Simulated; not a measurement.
`[NH2][Al]([F])[PH2]` + `CO[SiH2]SC` → `C[S][Al]([NH2])[F]` + `CO[SiH2]P`  (redistribution)

Gas-phase electronic energies from the program, PBE0-D4/def2-TZVP geometries. CBS: MP2 limit from def2 TZ/QZ plus the TZ coupled-cluster correction, frozen cores. Functionals use def2-TZVPP. One conformer a species, not always the lowest.

(1) Is it downhill or uphill in electronic energy at CCSD(T)/CBS, and by how much? (An estimate is asked.)

(2) What do these levels give: PBE-D4, ωB97X-V, PBE, SCS-MP2/def2-TZVPP, CCSD(T)/def2-TZVPP, SCS-MP2/def2-QZVPP? (Best estimate.)

Largest T1 diagnostic among the species: 0.013.

## Answers

(1) The calculation gave: Downhill: ΔE = -0.8 kcal/mol.

(2) The program gave: PBE-D4 -0.3, ωB97X-V -1.0, PBE -0.4, SCS-MP2/def2-TZVPP -0.9, CCSD(T)/def2-TZVPP -0.8, SCS-MP2/def2-QZVPP -0.9 kcal/mol.

In def2-TZVPP, CCSD(T) changes the Hartree–Fock value by +1.5 kcal/mol (the triples alone add +0.3 kcal/mol) and MP2 changes it by +1.9 kcal/mol.

Wall times of runs on species here: PBE0-D4/def2-TZVP vibrational analysis (2 runs), 74 s to 2.5 min each. They ran on 2 threads of AMD EPYC 7R13 or Intel Xeon Platinum 8488C, plus one NVIDIA H100 GPU for one of the runs. Shared hosts and GPUs; development build.
